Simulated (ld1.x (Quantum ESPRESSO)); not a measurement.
Pseudopotential generation for samarium (Sm): RRKJ, PBE, scalar-relativistic.

ld1.x (Quantum ESPRESSO) 7.5 was run on this input:

```
&input
   title='Sm', zed=62., rel=1, dft='PBE', iswitch=3,
   config='[Xe] 4f5 5d1.5 6s1.5 6p0',
   nld=3, rlderiv=4.25, eminld=-2.0, emaxld=5.0, deld=0.02
 /
 &inputp
   pseudotype=2, tm=.false., lloc=1,
   nlcc=.false.,
   file_pseudopw='Sm.UPF', file_wfcaegen='ae.wfc', file_wfcncgen='nc.wfc', file_beta='beta', file_chi='chi'
 /
3
6S  1  0   1.50   0.00  2.60  2.60  0.0
5D  3  2   1.50   0.00  2.80  2.80  0.0
6P  2  1   0.00   0.00  3.90  3.90  0.0
 &test
   configts(1)='5d1.5 6s1.5 6p0'
 /
```

Command:

```bash
ld1.x < Sm.in > Sm.out
```

Output (shortened: banner, matrices, multipoles, cross overlaps and the repeated all-electron block are left out):

```
[... start of the log left out ...]

     normalization and overlap integrals

     s(1S/1S) =  1.000000  <r> =   0.0227  <r2> =    0.0007  r(max) =   0.0144
     s(2S/2S) =  1.000000  <r> =   0.0970  <r2> =    0.0111  r(max) =   0.0819
     s(2P/2P) =  1.000000  <r> =   0.0855  <r2> =    0.0089  r(max) =   0.0662
     s(3S/3S) =  1.000000  <r> =   0.2549  <r2> =    0.0743  r(max) =   0.2341
     s(3P/3P) =  1.000000  <r> =   0.2533  <r2> =    0.0744  r(max) =   0.2283
     s(4S/4S) =  1.000000  <r> =   0.5783  <r2> =    0.3773  r(max) =   0.5408
     s(4P/4P) =  1.000000  <r> =   0.6119  <r2> =    0.4257  r(max) =   0.5615
     s(3D/3D) =  1.000000  <r> =   0.2310  <r2> =    0.0628  r(max) =   0.1869
     s(5S/5S) =  1.000000  <r> =   1.3891  <r2> =    2.1700  r(max) =   1.2497
     s(5P/5P) =  1.000000  <r> =   1.6238  <r2> =    2.9963  r(max) =   1.4160
     s(4D/4D) =  1.000000  <r> =   0.6674  <r2> =    0.5166  r(max) =   0.5830
     s(4F/4F) =  1.000000  <r> =   0.9277  <r2> =    1.1389  r(max) =   0.6052
     s(5D/5D) =  1.000000  <r> =   2.9761  <r2> =   11.0316  r(max) =   2.0347
     s(6S/6S) =  1.000000  <r> =   4.1833  <r2> =   19.9220  r(max) =   3.5267
     s(6P/6P) =  1.000000  <r> =   5.9453  <r2> =   40.8695  r(max) =   4.8204

     ------------------------ End of All-electron run ------------------------

     --------------------- Generating NC pseudopotential ---------------------

      Generating local pot.: lloc=1, matching radius rcloc =   3.9000
     Message from routine compute phi:
     negative determinant

      ld=   0.649330 f2ae  0.417843 faenor  0.108420
           0        1260        1259   99.272204250621940

 %%%%%%%%%%%%%%%%%%%%%%%%%%%%%%%%%%%%%%%%%%%%%%%%%%%%%%%%%%%%%%%%%%%%%%%%%%%%%%
     Error in routine compute_chi (1):
     n is too large
 %%%%%%%%%%%%%%%%%%%%%%%%%%%%%%%%%%%%%%%%%%%%%%%%%%%%%%%%%%%%%%%%%%%%%%%%%%%%%%

     stopping ...
```

The run stopped because the Bessel-function wave could not be built (negative determinant in compute_phi), and the routine for χ then failed on it.

The run took about 0.21 s on one core of a shared server CPU.
